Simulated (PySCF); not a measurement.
CH4BeOS, singlet, geometry from GFN2-xTB (such geometries of metal compounds can be far from the true shape); B3LYP/6-31G, ddCOSMO(acetonitrile) (PySCF).

The PySCF input:
```python
from pyscf import gto, scf, dft, solvent

mol = gto.Mole()
mol.atom = '''
    Be   -0.68539902    0.52469684    0.72285633
    O    -1.72087644    1.31786263    1.13457334
    H    -2.43122540    1.85943895    1.43512233
    S     0.77570092   -0.60211577    0.16503451
    C     0.72326911   -0.54048604   -1.66634484
    H    -0.22858899   -0.91534920   -2.02677321
    H     1.52807703   -1.18371755   -2.00861892
    H     0.88951540    0.47470796   -2.01022549
'''
mol.basis = '6-31g'
mol.verbose = 4
mol.build()

mf = dft.RKS(mol)
mf.xc = 'b3lyp'
mf = mf.ddCOSMO()
mf.with_solvent.eps = 35.688
mf.kernel()
```

**Question.** What does PySCF print? Leave out banner, timings and long lists.

**Answer.** 
```
PySCF version 2.14.0

[INPUT] verbose = 4
[INPUT] num. atoms = 8
[INPUT] num. electrons = 38
[INPUT] charge = 0
[INPUT] spin (= nelec alpha-beta = 2S) = 0
[INPUT] symmetry False subgroup None
[INPUT] Mole.unit = angstrom
[INPUT] Symbol           X                Y                Z      unit          X                Y                Z       unit  Magmom
[...]
nuclear repulsion = 121.889068105823
number of shells = 30
number of NR pGTOs = 128
number of NR cGTOs = 48
basis = 6-31g
ecp = {}

******** <class 'pyscf.solvent._attach_solvent.ddCOSMORKS'> ********
method = ddCOSMORKS
initial guess = minao
damping factor = 0
level_shift factor = 0
DIIS = <class 'pyscf.scf.diis.CDIIS'>
diis_start_cycle = 1
diis_space = 8
diis_damp = 0
SCF conv_tol = 1e-09
SCF conv_tol_grad = None
SCF max_cycles = 50
direct_scf = True
direct_scf_tol = 1e-13
XC library pyscf.dft.libxc version 7.1.2
    S. Lehtola, C. Steigemann, M. J. T. Oliveira, and M. A. L. Marques,  SoftwareX 7, 1–5 (2018)
XC functionals = b3lyp
    P. J. Stephens, F. J. Devlin, C. F. Chabalowski, and M. J. Frisch,  J. Phys. Chem. 98, 11623 (1994)
radial grids:
    Treutler-Ahlrichs [JCP 102, 346 (1995); DOI:10.1063/1.469408] (M4) radial grids

becke partition: Becke, JCP 88, 2547 (1988); DOI:10.1063/1.454033
pruning grids: <function nwchem_prune>
grids dens level: 3
symmetrized grids: False
atomic radii adjust function: <function treutler_atomic_radii_adjust>
small_rho_cutoff = 0
******** <class 'pyscf.solvent.ddcosmo.ddCOSMO'> ********
lebedev_order = 17 (110 grids per sphere)
lmax = 6
eta = 0.1
eps = 35.688
frozen = False
equilibrium_solvation = False
radial grids:
    Treutler-Ahlrichs [JCP 102, 346 (1995); DOI:10.1063/1.469408] (M4) radial grids

becke partition: Becke, JCP 88, 2547 (1988); DOI:10.1063/1.454033
pruning grids: <function nwchem_prune>
grids dens level: 3
symmetrized grids: False
atomic radii adjust function: <function treutler_atomic_radii_adjust>
Set gradient conv threshold to 3.16228e-05
Initial guess from minao.
tot grids = 100040
tot grids = 100034
ddCOSMO E_diel = -0.0025086909458238
Solvent Energy = -0.0025086909458238
init E= -528.931288043385
[...]
ddCOSMO E_diel = -0.0195754399659545
Solvent Energy = -0.0195754399659545
cycle= 1 E= -528.606330963273  delta_E= 0.325  |g|= 0.819  |ddm|= 2.73
[...]
ddCOSMO E_diel = -0.0183455376994428
Solvent Energy = -0.0183455376994428
cycle= 2 E= -528.284975802451  delta_E= 0.321  |g|=  1.5  |ddm|= 1.41
[...]
ddCOSMO E_diel = -0.0153961526940356
Solvent Energy = -0.0153961526940356
cycle= 3 E= -528.736316653539  delta_E= -0.451  |g|= 0.107  |ddm|= 0.913
[...]
ddCOSMO E_diel = -0.0168204569182023
Solvent Energy = -0.0168204569182023
cycle= 4 E= -528.738980900483  delta_E= -0.00266  |g|= 0.0437  |ddm|= 0.18
[...]
ddCOSMO E_diel = -0.0162157250801138
Solvent Energy = -0.0162157250801138
cycle= 5 E= -528.739592494162  delta_E= -0.000612  |g|= 0.00363  |ddm|= 0.0618
[...]
ddCOSMO E_diel = -0.0162422158348247
Solvent Energy = -0.0162422158348247
cycle= 6 E= -528.739595228348  delta_E= -2.73e-06  |g|= 0.00241  |ddm|= 0.00738
[...]
ddCOSMO E_diel = -0.0162673465802149
Solvent Energy = -0.0162673465802149
cycle= 7 E= -528.739596856834  delta_E= -1.63e-06  |g|= 0.000192  |ddm|= 0.00251
[...]
ddCOSMO E_diel = -0.0162643626226366
Solvent Energy = -0.0162643626226366
cycle= 8 E= -528.739596870305  delta_E= -1.35e-08  |g|= 1.7e-05  |ddm|= 0.000421
[...]
ddCOSMO E_diel = -0.0162651784454892
Solvent Energy = -0.0162651784454892
cycle= 9 E= -528.739596870428  delta_E= -1.23e-10  |g|= 4.18e-06  |ddm|= 5.16e-05
[...]
ddCOSMO E_diel = -0.0162651316821206
Solvent Energy = -0.0162651316821206
Extra cycle  E= -528.739596870425  delta_E= 3.18e-12  |g|= 6.31e-06  |ddm|= 8.33e-06
converged SCF energy = -528.739596870425
```
